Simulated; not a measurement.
Ionisation ladder of francium, from Fr I to Fr XXII. Each ion is in the ground configuration listed by NIST, and IE = E(next ion) - E(this ion). Calculated with a radial shooting solver on a logarithmic mesh with Libxc functionals: non-relativistic Kohn-Sham, TPSS, spin-polarised, spherical densities, point nucleus; open shells are filled with parallel spins first (spin-orbit coupling, left out, can overturn this in heavy ions); meta-GGA in the generalised Kohn-Sham scheme; relativity is left out, which matters for an element this heavy.

| species | configuration | E (hartree) | IE, Delta-SCF (eV) | -e(HOMO) (eV) | HOMO | IE, NIST (eV) | kind | error (eV) |
|---|---|---|---|---|---|---|---|---|
| Fr I | [Rn] 7s1 | -22479.2609 | 3.482 | 2.035 | 7s up | 4.073 | exp. | -0.591 |
| Fr II | [Rn] | -22479.1330 | 21.790 | 17.458 | 6p | 22 | semi-emp. | -0.610 |
| Fr III | [Hg] 6p5 | -22478.3322 | 30.740 | 26.201 | 6p down | 34 | semi-emp. | -2.760 |
| Fr IV | [Hg] 6p4 | -22477.2025 | 39.951 | 35.324 | 6p down | 39 | theory | +0.851 |
| Fr V | [Hg] 6p3 | -22475.7344 | 52.824 | 47.686 | 6p up | 50 | theory | +2.824 |
| Fr VI | [Hg] 6p2 | -22473.7931 | 63.243 | 58.004 | 6p up | 67 | theory | -3.757 |
| Fr VII | [Hg] 6p1 | -22471.4689 | 73.727 | 68.496 | 6p up | 80 | theory | -6.273 |
| Fr VIII | [Hg] | -22468.7595 | 97.872 | 92.077 | 6s | 106 | theory | -8.128 |
| Fr IX | [Xe] 4f14 5d10 6s1 | -22465.1628 | 111.19 | 105.24 | 6s up | 120 | theory | -8.8 |
| Fr X | [Xe] 4f14 5d10 | -22461.0765 | 184.30 | 173.73 | 5d | 179 | theory | +5.3 |
| Fr XI | [Xe] 4f14 5d9 | -22454.3034 | 205.75 | 194.95 | 5d down | 200 | theory | +5.8 |
| Fr XII | [Xe] 4f14 5d8 | -22446.7422 | 227.62 | 216.62 | 5d down | 222 | theory | +5.5 |
| Fr XIII | [Xe] 4f14 5d7 | -22438.3773 | 249.87 | 238.69 | 5d down | 245 | theory | +4.9 |
| Fr XIV | [Xe] 4f14 5d6 | -22429.1946 | 272.46 | 261.11 | 5d down | 269 | theory | +3.5 |
| Fr XV | [Xe] 4f14 5d5 | -22419.1820 | 302.30 | 290.41 | 5d up | 293 | theory | +9.3 |
| Fr XVI | [Xe] 4f14 5d4 | -22408.0728 | 326.31 | 314.24 | 5d up | 324 | theory | +2.3 |
| Fr XVII | [Xe] 4f14 5d3 | -22396.0812 | 350.65 | 338.43 | 5d up | 349 | theory | +1.7 |
| Fr XVIII | [Xe] 4f14 5d2 | -22383.1949 | 375.30 | 362.93 | 5d up | 375 | theory | +0.3 |
| Fr XIX | [Xe] 4f14 5d1 | -22369.4030 | 400.20 | 387.71 | 5d up | 400 | theory | +0.2 |
| Fr XX | [Xe] 4f14 | -22354.6959 | 508.05 | 494.65 | 5p | 530 | theory | -22.0 |
| Fr XXI | [Kr] 4d10 4f14 5s2 5p5 | -22336.0256 | 534.81 | 521.44 | 5p down | 560 | theory | -25.2 |
| Fr XXII | [Kr] 4d10 4f14 5s2 5p4 | -22316.3718 | 561.30 | 548.13 | 5p down | 590 | theory | -28.7 |

Reference values: NIST Atomic Spectra Database (exp. = measured, semi-emp. = semi-empirical, theory = theoretical value adopted there). Errors are taken from the NIST values before rounding. The ionisation energy per charge of the ion left behind rises most, in proportion, at Fr II ([Rn]), from 3.482 to 10.895 eV. Against the entries that are not theoretical the mean signed error is -8.5 % and the largest -14.5 %. Relativity is left out here, which matters for elements this heavy. Open shells are spherical and high-spin; term and fine-structure splittings are not resolved.

Timing: 23 timed runs behind this took 0.19 to 0.27 s of wall time each (median 0.21 s), on one thread (processor not recorded).
